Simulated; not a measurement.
Exchange energies: the exact (Fock) value of the Kohn-Sham orbitals and density-functional approximations, as 100 (|E| - |E exact|)/|E exact|, negative where the magnitude is too small. Species: I2+ [Kr] 4d10 5s2 5p3; Po4+ [Hg]; In+ [Kr] 4d10 5s2. Method: non-relativistic Kohn-Sham, exchange-only LDA, spin-polarised, spherical densities, point nucleus; computed with a radial shooting solver on a logarithmic mesh with Libxc functionals. Every spin shell is full or empty, so the densities are truly spherical. Functionals are evaluated on that one density, not self-consistently.

| functional | I2+ | Po4+ | In+ |
|---|---|---|---|
| exact (hartree) | -173.240 | -371.876 | -153.389 |
| LDA | -4.75 | -3.74 | -4.86 |
| PBE | -0.43 | -0.35 | -0.39 |
| RPBE | -0.24 | -0.24 | -0.20 |
| WC | -0.84 | -0.63 | -0.83 |
| AM05 | -4.44 | -3.55 | -4.52 |
| EV93 | -0.34 | -0.53 | -0.25 |
| APBE | +0.29 | +0.22 | +0.35 |
| SCAN | +0.15 | +0.04 | +0.20 |

Time and hardware: 3 timed runs behind this took 0.21 to 0.27 s of wall time each, on one thread (processor not recorded).
